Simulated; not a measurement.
Coulomb parameter of the 6d shell of the seaborgium ion Sg2+ in the model configuration [Rn] 5f14 6d1 7s1 7p2, as a second difference U = [E(n + 0.5) + E(n - 0.5) - 2 E(n)] / (0.5)^2 with all orbitals relaxed. "Bare": the charge of the atom changes with n. "Screened": the 7p shell takes up the change at fixed total charge, which measures U(6d,6d) + U(7p,7p) - 2 U(6d,7p). Calculated with a radial shooting solver on a logarithmic mesh with Libxc functionals: scalar-relativistic Kohn-Sham, BLYP, spin-unpolarised, spherical densities, finite nucleus; Fermi nuclear charge, rms radius 5.97 fm (estimated from 0.836 A^(1/3) + 0.57 fm).

| case | configuration | E - E(n) (eV) |
|---|---|---|
| start | [Rn] 5f14 6d1 7s1 7p2 | 0.000 |
| bare +0.5 | [Rn] 5f14 6d1.5 7s1 7p2 | -11.475 |
| bare -0.5 | [Rn] 5f14 6d0.5 7s1 7p2 | 14.028 |
| screened +0.5 | [Rn] 5f14 6d1.5 7s1 7p1.5 | -4.671 |
| screened -0.5 | [Rn] 5f14 6d0.5 7s1 7p2.5 | 5.051 |

U(bare) = 10.210 eV, U(screened by 7p) = 1.519 eV, against the Slater integral F0(6d,6d) = 12.689 eV with frozen orbitals.

Run times: 5 timed runs behind this needed 0.26 to 0.27 s of wall time each (median 0.26 s), on one thread of Arm Neoverse N1. The hosts were shared, so the times are rough.
